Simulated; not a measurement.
Ionisation ladder of cadmium, from Cd44+ to Cd47+. Each ion is in the ground configuration listed by NIST, and IE = E(next ion) - E(this ion), with E = 0 for the bare nucleus. Method: Dirac Kohn-Sham, BLYP, spin-unpolarised, spherical densities, finite nucleus; Fermi nuclear charge, rms radius 4.6087 fm; computed with a radial shooting solver on a logarithmic mesh with Libxc functionals.

| species | configuration | E (hartree) | IE, Delta-SCF (eV) | -e(HOMO) (eV) | HOMO | <r> HOMO (bohr) | IE, NIST (eV) | kind | error (eV) |
|---|---|---|---|---|---|---|---|---|---|
| Cd44+ | [He] 2s2 | -2900.61130 | 7434.9 | 7345.2 | 2s1/2 | 0.123 | 7414 | semi-emp. | +20.9 |
| Cd45+ | [He] 2s1 | -2627.38377 | 7606.8 | 7523.5 | 2s1/2 | 0.123 | 7608.0 | theory | -1.1 |
| Cd46+ | [He] | -2347.83722 | 31588 | 31208 | 1s1/2 | 0.0302 | 31451.1 | theory | +136.9 |
| Cd47+ | 1s1 | -1187.00121 | 32300 | 31962 | 1s1/2 | 0.0300 | 32341.6 | theory | -41.6 |

Reference values: NIST Atomic Spectra Database (exp. = measured, semi-emp. = semi-empirical, theory = theoretical value adopted there). The ionisation energy per charge of the ion left behind rises most, in proportion, at Cd46+ ([He]), from 165.37 to 672.08 eV. Spin polarisation and multiplet splitting are left out, so open shells lie too high by an amount that depends on their filling.

Beside tabulated values, note that spin-unpolarised runs miss the spin-polarisation part of the exchange energy of open shells.

Time and hardware: 4 timed runs behind this took 0.02 to 0.04 s of wall time each, on one thread (processor not recorded).
